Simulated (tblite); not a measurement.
C3H8O2Si2.
Geometry (GFN2-xTB, Å), atoms numbered from 1 in this order:
```
atom  x, y, z in Å
O1    -0.460    0.919    1.059
C2    -1.632    0.606    0.920
C3    -2.142   -0.343   -0.017
C4    -1.391   -0.930   -0.984
O5    -0.163   -0.693   -1.310
Si6    0.998    0.473   -0.977
Si7    2.279   -0.092    0.846
H8    -2.391    1.058    1.583
H9    -3.179   -0.626    0.066
H10   -1.853   -1.700   -1.605
H11    1.692    0.232   -2.257
H12    0.414    1.803   -1.155
H13    2.403    0.998    1.812
H14    3.647   -0.429    0.424
H15    1.773   -1.266    1.572
```

Calculated harmonic vibrations of the isolated species, GFN2-xTB (tblite), most abundant isotopes, no scaling. The method is semi-empirical: single wavenumbers can be off by several per cent or more. Modes of hydrogen on silicon can be 10 to 20 % off. One conformer, not necessarily the lowest.

Harmonic wavenumbers (cm⁻¹): 50.0, 61.2, 88.4, 120.9, 158.2, 205.1, 239.5, 382.8, 438.1, 449.9, 480.5, 489.8, 502.9, 618.0, 632.6, 747.0, 766.6, 798.3, 805.2, 809.8, 860.0, 881.2, 906.6, 945.7, 1020.0, 1155.7, 1324.3, 1364.5, 1410.9, 1540.5, 1687.7, 2138.3, 2191.5, 2195.1, 2237.1, 2273.6, 2793.0, 2949.2, 3112.0.

A = 2804, B = 1351, C = 1069 MHz; mass 132.006 u (most abundant isotopes); point group C1, symmetry number 1.

Q: What is the zero-point energy?

A: ½Σν̃ = 20916 cm⁻¹ = 59.80 kcal/mol.

Q: Give the ideal-gas entropy at 200 K and 1 bar in the rigid-rotor, harmonic-oscillator model (classical rotation).

A: Translation 38.59, rotation 27.57, vibration 19.88: S = 86.0 cal/(mol K).

Q: And Cp and H(200 K) − H(0)?

A: Cp = 28.59 cal/(mol K), of which vibrations give 20.64 (their classical limit is 39 R = 77.5); H(200 K) − H(0) = 3.72 kcal/mol without the zero-point energy, 2.13 from vibrations.

Q: How do the functions run with temperature in this model?

A: 
```
 T (K)  S (cal/(mol K))  Cp (cal/(mol K))  H − H(0) (kcal/mol)  G − H(0) (kcal/mol)  ln q(vib)
    50             58.7              13.9                 0.52                -2.42       0.59
   100             70.0              19.0                 1.35                -5.65       1.93
298.15             99.2              37.8                 6.98               -22.60       7.25
373.15            108.4              43.7                10.05               -30.39       9.19
   500            122.3              51.7                16.13               -45.04      12.37
   750            145.5              62.5                30.51               -78.62      18.17
  1000            164.5              69.2                47.03              -117.44      23.37
```

q(vib) and H(0) count from the zero-point level.

Q: Blend soft modes into free rotors: weight 1/[1 + (100 cm⁻¹/ν̃)⁴] for the oscillator and the rest for a rotor with moment μB/(μ + B), μ = h/(8π²ν), B = 10⁻⁴⁴ kg m². What vibrational entropy results?

A: 18.29 cal/(mol K) in place of 19.88, which changes −T·S at 200 K by +0.32 kcal/mol.

Q: Which modes carry the vibrational entropy at 200 K?

A: 50.0 cm⁻¹: 4.03; 61.2 cm⁻¹: 3.63; 88.4 cm⁻¹: 2.92; 120.9 cm⁻¹: 2.33; 158.2 cm⁻¹: 1.83; 205.1 cm⁻¹: 1.39 cal/(mol K); the other 33 give 3.76 together.

Q: What must be added to the electronic energy to get the Gibbs energy at 200 K and 1 bar?

A: ZPE + [H(200 K) − H(0)] − T·S = 59.80 + 3.72 − 17.21 = 46.31 kcal/mol.

Hindered rotation and anharmonicity are outside this model. Other conformers, if any are populated, would add a mixing term that is left out. The structure is chiral; the term R ln 2 for an equal mix with its mirror image is left out.

The GFN2-xTB harmonic vibrations run behind this (15 atoms in its input) took 0.91 s of wall time on one thread of Arm Neoverse N1. The host was shared with other jobs, which can slow a run.
